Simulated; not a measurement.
Family: H-ended Si [110] rods of face-fused adamantane cages. Gas-phase values, no solvent. Each species was relaxed from one start; no search for lower structures was made at this level. All members: neutral, multiplicity 1. Level: PBE-D3(BJ)/def2-SVP.  The removal energy is E(N − 1 electrons) − E(N electrons) at the parent's geometry; ε(HOMO) is measured against the vacuum level.

| species | −ε(HOMO) (eV) | vertical ionisation energy (Delta-SCF) (eV) |
|---|---|---|
| Si30H36 rod of 6 cages | 5.74 | 7.00 |
| Si22H28 rod of 4 cages | 5.97 | withheld |
| Si18H24 rod of 3 cages | 6.16 | 7.68 |
| Si14H20 rod of 2 cages | 6.34 | 7.99 |
| Si10H16 rod of 1 cage | 6.78 | 8.60 |

### Question
Fit vertical ionisation energy (Delta-SCF) = a + b·x to the 4 complete rows by least squares, with x = −ε(HOMO) in eV. Give a, b and the rms residual, and predict the withheld value.

### Answer
Means of the 4 rows: x̄ = 6.255, ȳ = 7.8175 eV. Σ(x − x̄)² = 0.5571 and Σ(x − x̄)(y − ȳ) = 0.85955, so b = 1.543 and a = ȳ − b·x̄ = -1.834 eV. The rms residual is 0.028 eV. At x = 5.97 the line gives 7.38 eV. The run for Si22H28 rod of 4 cages gave 7.39 eV, so the line is off by 0.01 eV, within twice the rms residual.

Codes: unnamed code.
